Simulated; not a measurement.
Computed with an electronic-structure code on PBE0-D4/def2-TZVP structures; ΔE is electronic, products minus reactants. CCSD(T)/CBS adds triple-zeta CCSD(T) − MP2 to the extrapolated MP2 energy (def2 sets, frozen cores). This one scheme is used for every species. Functionals use def2-TZVPP.

Consider the substitution at a C–Si bond: `CN1BC1[SiH3]` + H–F → `CN1BC1F` + SiH₄.

```tsv
level	ΔE (kcal/mol)
PBE-D4	9.3
r2SCANh-D4	9.1
r2SCAN0-D4	9.7
B2PLYP	8.7
CAM-B3LYP	5.9
SCS-MP2/def2-TZVPP	11.3
HF/CBS(def2)	5.3
MP2/CBS(def2)	15.3
```

Question: What does CCSD(T)/CBS give? (Estimate.)

Answer: Computed: +12.5 kcal/mol. The listed levels differ from it by -3.2, -3.4, -2.8, -3.8, -6.6, -1.2, -7.2, 2.8 kcal/mol.

Largest T1 diagnostic among the species: 0.013.

From BLYP to BHLYP (50 % exact exchange), in def2-TZVPP and without D4, ΔE moves by +1.6 kcal/mol. Leaving LDA and LC-ωPBE aside and taking each functional with its dispersion term where it has one, the values, not all of them listed here, spread over 3.8 kcal/mol, from CAM-B3LYP-D4 to PBE-QIDH. At CCSD(T), def2-SVP lies −6.9 kcal/mol from the extrapolated value and def2-TZVPP −1.5 kcal/mol.

CCSD(T)/CBS has its own doubt, a few kJ/mol and more with outer-core shells, so smaller differences from it don't rank the levels.

Wall times of runs on species here (2 to 13 atoms): PBE-D4/def2-TZVPP single point (4 runs), 0.2 to 9 s each; PBE0-D4/def2-TZVP vibrational analysis (4 runs), 1.2 s to 9.2 min each. They ran on 2 to 4 threads of AMD EPYC or Arm Neoverse V2 (where recorded). Some hosts were shared, so the times are rough. The program was a development build.
